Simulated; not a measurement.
**Molecular dynamics of ClH3Sn**

Input:

```yaml
crystal:
  periodic: [false, false, false]
  atoms:
    - { symbol: Sn, position_ang: [0.000384, 0.0, -0.050528] }
    - { symbol: Cl, position_ang: [0.000127, 0.0, 2.308063] }
    - { symbol: H, position_ang: [1.639587, 0.0, -0.528371] }
    - { symbol: H, position_ang: [-0.819149, 1.419533, -0.528682] }
    - { symbol: H, position_ang: [-0.819149, -1.419533, -0.528682] }
basis:
  gaussian: { orbitals: def2-SVP }
hamiltonian:
  xc: pbe0
  dispersion: d4
md:
  timestep: 0.25
  n_steps: 166
  ensemble: nve
  temperature: 500.0
  initial_velocities: maxwell_boltzmann
  seed: 418625
  masses: [{ species: H, mass: 2.014 }]
```

Launched with:

```bash
$ dft run input.yaml --threads 1 --pin off --max-ram 2048MiB --backend cpu --events-out ev --progress --plain --runs-dir out
```

It starts from a relaxed structure.

Output, in part (one step line in 6, the closing report, with atoms numbered from 0):

```
md step     0: t =     0.00 fs  T =   500.0 K  F+E_penalty+E_count = -18395.39953862 eV  E_kin = 0.193890 eV  conserved = -18395.20564862 eV  (22 SCF iters)
md step     6: t =     1.50 fs  T =   468.8 K  F+E_penalty+E_count = -18395.38744475 eV  E_kin = 0.181808 eV  conserved = -18395.20563692 eV  (20 SCF iters)
md step    12: t =     3.00 fs  T =   391.5 K  F+E_penalty+E_count = -18395.35741618 eV  E_kin = 0.151807 eV  conserved = -18395.20560946 eV  (19 SCF iters)
md step    18: t =     4.50 fs  T =   306.5 K  F+E_penalty+E_count = -18395.32443067 eV  E_kin = 0.118848 eV  conserved = -18395.20558239 eV  (19 SCF iters)
md step    24: t =     6.00 fs  T =   251.7 K  F+E_penalty+E_count = -18395.30316987 eV  E_kin = 0.097597 eV  conserved = -18395.20557292 eV  (17 SCF iters)
md step    30: t =     7.50 fs  T =   240.7 K  F+E_penalty+E_count = -18395.29891314 eV  E_kin = 0.093328 eV  conserved = -18395.20558532 eV  (17 SCF iters)
md step    36: t =     9.00 fs  T =   256.6 K  F+E_penalty+E_count = -18395.30510785 eV  E_kin = 0.099500 eV  conserved = -18395.20560834 eV  (19 SCF iters)
md step    42: t =    10.50 fs  T =   267.1 K  F+E_penalty+E_count = -18395.30921407 eV  E_kin = 0.103588 eV  conserved = -18395.20562607 eV  (19 SCF iters)
md step    48: t =    12.00 fs  T =   246.7 K  F+E_penalty+E_count = -18395.30127757 eV  E_kin = 0.095648 eV  conserved = -18395.20562951 eV  (19 SCF iters)
md step    54: t =    13.50 fs  T =   189.8 K  F+E_penalty+E_count = -18395.27923373 eV  E_kin = 0.073616 eV  conserved = -18395.20561787 eV  (19 SCF iters)
md step    60: t =    15.00 fs  T =   113.4 K  F+E_penalty+E_count = -18395.24955349 eV  E_kin = 0.043957 eV  conserved = -18395.20559613 eV  (21 SCF iters)
md step    66: t =    16.50 fs  T =    48.5 K  F+E_penalty+E_count = -18395.22439082 eV  E_kin = 0.018817 eV  conserved = -18395.20557410 eV  (18 SCF iters)
md step    72: t =    18.00 fs  T =    26.9 K  F+E_penalty+E_count = -18395.21598632 eV  E_kin = 0.010422 eV  conserved = -18395.20556405 eV  (18 SCF iters)
md step    78: t =    19.50 fs  T =    62.4 K  F+E_penalty+E_count = -18395.22978033 eV  E_kin = 0.024206 eV  conserved = -18395.20557405 eV  (18 SCF iters)
md step    84: t =    21.00 fs  T =   140.9 K  F+E_penalty+E_count = -18395.26023603 eV  E_kin = 0.054636 eV  conserved = -18395.20559993 eV  (17 SCF iters)
md step    90: t =    22.50 fs  T =   225.9 K  F+E_penalty+E_count = -18395.29323034 eV  E_kin = 0.087603 eV  conserved = -18395.20562694 eV  (19 SCF iters)
md step    96: t =    24.00 fs  T =   279.6 K  F+E_penalty+E_count = -18395.31408183 eV  E_kin = 0.108442 eV  conserved = -18395.20563955 eV  (19 SCF iters)
md step   102: t =    25.50 fs  T =   284.7 K  F+E_penalty+E_count = -18395.31601523 eV  E_kin = 0.110385 eV  conserved = -18395.20563058 eV  (19 SCF iters)
md step   108: t =    27.00 fs  T =   253.9 K  F+E_penalty+E_count = -18395.30404831 eV  E_kin = 0.098443 eV  conserved = -18395.20560551 eV  (19 SCF iters)
md step   114: t =    28.50 fs  T =   222.6 K  F+E_penalty+E_count = -18395.29189054 eV  E_kin = 0.086310 eV  conserved = -18395.20558081 eV  (17 SCF iters)
md step   120: t =    30.00 fs  T =   225.2 K  F+E_penalty+E_count = -18395.29291792 eV  E_kin = 0.087344 eV  conserved = -18395.20557392 eV  (22 SCF iters)
md step   126: t =    31.50 fs  T =   271.5 K  F+E_penalty+E_count = -18395.31087913 eV  E_kin = 0.105290 eV  conserved = -18395.20558924 eV  (17 SCF iters)
md step   132: t =    33.00 fs  T =   340.3 K  F+E_penalty+E_count = -18395.33756115 eV  E_kin = 0.131946 eV  conserved = -18395.20561500 eV  (19 SCF iters)
md step   138: t =    34.50 fs  T =   395.1 K  F+E_penalty+E_count = -18395.35885468 eV  E_kin = 0.153219 eV  conserved = -18395.20563524 eV  (19 SCF iters)
md step   144: t =    36.00 fs  T =   406.9 K  F+E_penalty+E_count = -18395.36342707 eV  E_kin = 0.157786 eV  conserved = -18395.20564068 eV  (21 SCF iters)
md step   150: t =    37.50 fs  T =   367.5 K  F+E_penalty+E_count = -18395.34814747 eV  E_kin = 0.142517 eV  conserved = -18395.20563012 eV  (19 SCF iters)
md step   156: t =    39.00 fs  T =   292.6 K  F+E_penalty+E_count = -18395.31908334 eV  E_kin = 0.113476 eV  conserved = -18395.20560734 eV  (19 SCF iters)
md step   162: t =    40.50 fs  T =   215.2 K  F+E_penalty+E_count = -18395.28905142 eV  E_kin = 0.083469 eV  conserved = -18395.20558234 eV  (20 SCF iters)
md step   166: t =    41.50 fs  T =   180.4 K  F+E_penalty+E_count = -18395.27553857 eV  E_kin = 0.069967 eV  conserved = -18395.20557136 eV  (22 SCF iters)
Total energy: -18395.27556510 eV, -676.0139082520 hartree
Atom 0 at    -0.004926     0.001007    -0.055924 Å, force     1.321122     1.126558     0.351568 eV/Å
Atom 1 at     0.002630    -0.005040     2.312133 Å, force    -0.030525     0.107342    -0.005515 eV/Å
Atom 2 at     1.727889    -0.025061    -0.460302 Å, force    -0.860542     0.050477     0.056200 eV/Å
Atom 3 at    -0.745408     1.509636    -0.528392 Å, force     0.123900    -0.587230     0.044630 eV/Å
Atom 4 at    -0.712259    -1.455233    -0.350596 Å, force    -0.553954    -0.697148    -0.446884 eV/Å
Dipole moment:    -0.079610    -0.012191    -0.608626 e Å
```

All steps were run. The conserved energy stayed within 0.017 meV per atom of its start (net change 0.016 meV per atom), so the integration is sound. A run of 0.042 ps of so small a system gives no equilibrium averages.

The same pairs are bonded in the first frame and the last. Pairs count as bonded within 1.25 times the sum of covalent radii (0.12 Å more for H–H).

Last frame:

```xyz
5
Properties=species:S:1:pos:R:3
Sn -0.005 0.001 -0.056
Cl 0.003 -0.005 2.312
H 1.728 -0.025 -0.460
H -0.745 1.510 -0.528
H -0.712 -1.455 -0.351
```

Time of the run: 4.2 min on 1 thread of Arm Neoverse V2 (shared host), peak memory 0.11 GiB.
